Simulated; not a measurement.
Reaction (ligand exchange at a B–O bond): `BO[SiH2][GeH2][F]` + `COC(O)S` → `BSC(O)OC` + `O[SiH2][GeH2][F]`

Calculated with an electronic-structure code (gas phase, PBE0-D4/def2-TZVP geometries, no zero-point term in ΔE). CCSD(T)/CBS adds triple-zeta CCSD(T) − MP2 to the extrapolated MP2 energy (def2 sets, frozen cores). DFT in def2-TZVPP. For Ge outer-core shells are correlated without core-valence functions, which leaves a few kJ/mol of doubt a bond. Scalar relativity is left out up to krypton. Each species was taken in one conformer, which may not be the lowest.

```tsv
level	ΔE (kJ/mol)
r2SCAN-D4	13.3
B2PLYP	28.1
PBE0	16.8
HF/def2-TZVPP	54.9
CCSD/def2-TZVPP	33.3
CCSD(T)/def2-TZVPP	27.2
SCS-MP2/def2-QZVPP	31.1
MP2/CBS(def2)	20.9
```

What does CCSD(T)/CBS give? (An estimate is asked.)

The program gave: +24.0 kJ/mol. The listed levels differ from it by -10.7, 4.1, -7.2, 30.9, 9.3, 3.2, 7.1, -3.1 kJ/mol.

Largest T1 diagnostic among the species: 0.014.

The D4 term adds −3.3 kJ/mol with B3LYP and −1.7 kJ/mol with PBE0; it sums over pairs of atoms, weighted by their polarisabilities, and B3LYP, whose exchange is more repulsive, gets the larger term. From PBE to PBE0 (25 % exact exchange), in def2-TZVPP and without D4, ΔE moves by +7.6 kJ/mol. In def2-TZVPP, CCSD(T) changes the Hartree–Fock value by −27.8 kJ/mol (the triples alone add −6.1 kJ/mol) and MP2 changes it by −30.9 kJ/mol.

B3LYP here is the variant with VWN-RPA as its local correlation; programs differ in this.

CCSD(T)/CBS has its own doubt, a few kJ/mol and more with outer-core shells, so smaller differences from it don't rank the levels.

Wall times of runs on species here (9 to 13 atoms): PBE0-D4/def2-TZVPP single point (4 runs), 1.5 to 4.6 s each on 2 to 4 threads, plus one NVIDIA H100 GPU for one of the runs; CCSD(T)/def2-TZVPP single point (4 runs), 14 s to 6.1 min each on 2 to 4 threads, plus one NVIDIA H100 GPU for one of the runs. They ran on various AMD EPYC, Arm Neoverse and Intel Xeon processors. The hosts and some GPUs were shared, and the program was a development build.
